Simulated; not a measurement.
The same group exchange along the group B, Al, In.

Computed with an electronic-structure code on PBE0-D4/def2-TZVP structures; ΔE is electronic, products minus reactants. CCSD(T)/CBS adds triple-zeta CCSD(T) − MP2 to the extrapolated MP2 energy (def2 sets, frozen cores). This one scheme is used for every species. def2 core potentials past Kr. For Br, In outer-core shells are correlated without core-valence functions, which leaves a few kJ/mol of doubt a bond. Scalar relativity is left out up to krypton. One conformer a species, not always the lowest.

Q: Order these by ΔE at CCSD(T)/CBS, lowest first. (An estimate is asked.)
A. `[NH2][Al]([F])[Br]` + CH₄ → `[CH3][Al]([NH2])[Br]` + H–F
B. `NB(F)Br` + CH₄ → `CB(N)Br` + H–F
C. `[NH2][In]([F])[Br]` + CH₄ → `[CH3][In]([NH2])[Br]` + H–F

A: C (+15.0 kcal/mol), B (+28.4 kcal/mol), A (+42.7 kcal/mol).

Largest T1 diagnostic: 0.013, for `[NH2][In]([F])[Br]`.

Wall times of runs on species here: PBE0-D4/def2-TZVP vibrational analysis (8 runs), 1.2 to 84 s each. They ran on 2 to 4 threads of various AMD EPYC, Arm Neoverse and Intel Xeon processors (where recorded). Some shared hosts; development build.
